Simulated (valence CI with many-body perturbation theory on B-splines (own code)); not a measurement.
The numbers below are computed, except where a source is named.
## Energy levels of Bk²⁵⁺

Level of theory: relativistic CI+MBPT: four valence electrons over a frozen Dirac-Fock core [Xe] 4f14, a basis of 7 s, 7 p, 8 d, 6 f, 4 g, 1 h functions for each j, with the one-electron correlation potential Σ1, the two-electron term Σ2, the three-electron term Σ3, Breit, model QED; selected CI, second order for the rest, scaled by the run's own slope (own B-spline code, finite nucleus).

No measured spectrum was set against this ion. As an estimate, terms of the open shell hold to 2 to 4 % of their energy, and close levels can change places. Only levels of the ground parity were solved; by the run's estimate the other parity begins above the list, which can be wrong where configurations are misplaced.

Levels 1 to 31 of 31, with energies above the lowest level, (5d3/2^4) J=0. "Leading %" is the weight of the configuration and term that name the level; weights of strongly mixed levels are sums over their largest components and can fall short, so below about 35 % the name and the second component can differ from the true leading terms, or belong to a minority configuration. In the jj column 3d3/2^4 stands for four electrons in 3d with j = 3/2.

| No. | Configuration | Term | J | E (cm⁻¹) | Leading % | g | Second component | Leading jj |
| --- | --- | --- | --- | --- | --- | --- | --- | --- |
| 1 | 5d4 | 3P | 0 | 0 | 59 |  | 27 % 5d4 5D | 5d3/2^4 (98 %) |
| 2 | 5d4 | 5D | 1 | 103900 | 59 | 1.499 | 41 % 5d4 3P | 5d3/2^3 5d5/2 (98 %) |
| 3 | 5d4 | 3F | 4 | 129720 | 28 | 1.071 | 24 % 5d4 3H | 5d3/2^3 5d5/2 (98 %) |
| 4 | 5d4 | 5D | 2 | 132370 | 36 | 1.220 | 18 % 5d4 3D | 5d3/2^3 5d5/2 (93 %) |
| 5 | 5d4 | 3F | 3 | 139080 | 30 | 1.130 | 20 % 5d4 3G | 5d3/2^3 5d5/2 (95 %) |
| 6 | 5d4 | 5D | 0 | 226140 | 66 |  | 22 % 5d4 1S | 5d3/2^2 5d5/2^2 (98 %) |
| 7 | 5d4 | 5D | 2 | 227420 | 51 | 1.275 | 15 % 5d4 3F | 5d3/2^2 5d5/2^2 (94 %) |
| 8 | 5d4 | 3H | 4 | 233100 | 40 | 1.152 | 36 % 5d4 5D | 5d3/2^2 5d5/2^2 (98 %) |
| 9 | 5d4 | 5D | 3 | 235040 | 49 | 1.179 | 32 % 5d4 3G | 5d3/2^2 5d5/2^2 (94 %) |
| 10 | 5d4 | 3H | 5 | 245040 | 67 | 1.086 | 33 % 5d4 3G | 5d3/2^2 5d5/2^2 (100 %) |
| 11 | 5d4 | 3P | 1 | 251690 | 41 | 1.084 | 41 % 5d4 3D | 5d3/2^2 5d5/2^2 (96 %) |
| 12 | 5d4 | 1I | 6 | 252640 | 53 | 1.077 | 47 % 5d4 3H | 5d3/2^2 5d5/2^2 (99 %) |
| 13 | 5d4 | 3F | 3 | 259200 | 44 | 1.075 | 24 % 5d4 3D | 5d3/2^2 5d5/2^2 (97 %) |
| 14 | 5d4 | 3G | 4 | 261480 | 54 | 1.035 | 39 % 5d4 1G | 5d3/2^2 5d5/2^2 (98 %) |
| 15 | 5d4 | 3F | 2 | 263180 | 33 | 1.082 | 30 % 5d4 3D | 5d3/2^2 5d5/2^2 (97 %) |
| 16 | 5d4 | 3F | 2 | 287620 | 50 | 0.985 | 29 % 5d4 3P | 5d3/2^2 5d5/2^2 (97 %) |
| 17 | 5d4 | 3F | 4 | 296080 | 65 | 1.192 | 27 % 5d4 1G | 5d3/2^2 5d5/2^2 (96 %) |
| 18 | 5d4 | 1D | 2 | 318710 | 42 | 1.125 | 30 % 5d4 3P | 5d3/2^2 5d5/2^2 (94 %) |
| 19 | 5d4 | 3P | 0 | 347570 | 57 |  | 42 % 5d4 1S | 5d3/2^2 5d5/2^2 (82 %) |
| 20 | 5d4 | 5D | 4 | 356540 | 37 | 1.167 | 23 % 5d4 3H | 5d3/2 5d5/2^3 (95 %) |
| 21 | 5d4 | 3F | 3 | 358130 | 42 | 1.202 | 30 % 5d4 5D | 5d3/2 5d5/2^3 (97 %) |
| 22 | 5d4 | 3D | 1 | 367660 | 50 | 0.995 | 28 % 5d4 3P | 5d3/2 5d5/2^3 (97 %) |
| 23 | 5d4 | 3G | 5 | 371400 | 67 | 1.143 | 33 % 5d4 3H | 5d3/2 5d5/2^3 (100 %) |
| 24 | 5d4 | 3H | 6 | 374090 | 53 | 1.086 | 47 % 5d4 1I | 5d3/2 5d5/2^3 (99 %) |
| 25 | 5d4 | 3F | 2 | 385560 | 46 | 1.065 | 38 % 5d4 3P | 5d3/2 5d5/2^3 (96 %) |
| 26 | 5d4 | 3D | 3 | 389950 | 36 | 1.091 | 32 % 5d4 1F | 5d3/2 5d5/2^3 (98 %) |
| 27 | 5d4 | 1S | 0 | 404810 | 76 |  | 19 % 5d4 3P | 5d3/2 5d5/2^3 (80 %) |
| 28 | 5d4 | 3P | 1 | 415710 | 89 | 1.416 | 8 % 5d4 3D | 5d3/2 5d5/2^3 (98 %) |
| 29 | 5d4 | 3F | 3 | 416700 | 64 | 1.062 | 32 % 5d4 1F | 5d3/2 5d5/2^3 (99 %) |
| 30 | 5d4 | 1G | 4 | 420030 | 66 | 1.052 | 23 % 5d4 3F | 5d3/2 5d5/2^3 (97 %) |
| 31 | 5d4 | 1D | 2 | 425580 | 60 | 1.123 | 26 % 5d4 3P | 5d3/2 5d5/2^3 (90 %) |

The ionisation energy to 5d3 4F_3/2 of the next ion comes out as 701.99 eV (NIST: 700 ± 4 eV (theoretical)). All 31 levels together are meant to be complete up to 442600 cm⁻¹.

Time and hardware: the calculation behind this took 78 s (wall time) on one thread of Arm Neoverse V1. The host was shared, so the time is rough.
